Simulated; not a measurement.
**Four-centre ligand exchange**

Start structure (C$_{2}$H$_{7}$BClF, closed shell), relaxed at PBE0-D4/def2-TZVP:

```
12
angstrom
B -0.1048 0.3255 0.1320
F 0.3566 -0.0737 1.3364
C 0.1352 -0.6340 -1.0720
C -0.8253 1.7054 0.0762
H 1.1918 -1.8272 1.7236
Cl 1.6755 -3.0176 1.7791
H 0.1294 -1.6886 -0.7875
H -0.5650 -0.4716 -1.8930
H 1.1382 -0.4274 -1.4696
H -1.9057 1.5230 0.1533
H -0.5517 2.3688 0.8984
H -0.6740 2.2172 -0.8768
```

The step: C₂H₆BF ([CH3][B]([CH3])[F]) + HCl → C₂H₆BCl ([CH3][B]([CH3])[Cl]) + HF; bonds formed: B1–Cl6, F2–H5; bonds broken: B1–F2, H5–Cl6. Computed with an electronic-structure code (basis: def2-TZVPP and def2-QZVPP); correlated methods freeze the cores. Extrapolation: Hartree–Fock as exp(−7.88 √X), correlation as X^−2.97. Energies below are by CCSD(T) at an estimated basis limit (MP2 extrapolated from triple and quadruple zeta, plus CCSD(T) − MP2 in triple zeta).

What are the electronic barrier and the energy of the step, from the start structure to the end structure? (To be estimated.)

By the calculation: Barrier 114.0 kJ/mol; step energy 42.0 kJ/mol (uphill); reverse barrier, their difference, 71.9 kJ/mol. Barrier and step energy count from the start structure, the reverse barrier from the end structure.

The saddle point: One imaginary mode of 738i cm⁻¹.
```
  pair  start (Å)  saddle (Å)  end (Å)
B1–Cl6       4.13        2.11     1.79
 F2–H5       1.98        1.15     0.93
 B1–F2       1.35        1.58     3.81
H5–Cl6       1.29        1.55     2.18
```

Zero-point energy (harmonic, PBE0-D4): ZPE is 230.7 kJ/mol at the start and 229.3 kJ/mol at the saddle, so the barrier goes from 114.0 to 112.6 kJ/mol.

The T1 diagnostic stays at or below 0.011.

Labels in which every atom is bracketed show which atoms are joined, not bond orders.

For scale, one of the runs: CCSD(T)/def2-TZVPP, 264 basis functions, launched by `dft run in.yaml --threads 8 --pin off --events-out ev --progress --plain --max-ram 19148MiB`. Hardware: 8 CPU threads of an Intel Xeon 6975P-C, shared host. Wall time 22 s; peak host memory 7.3 GiB.
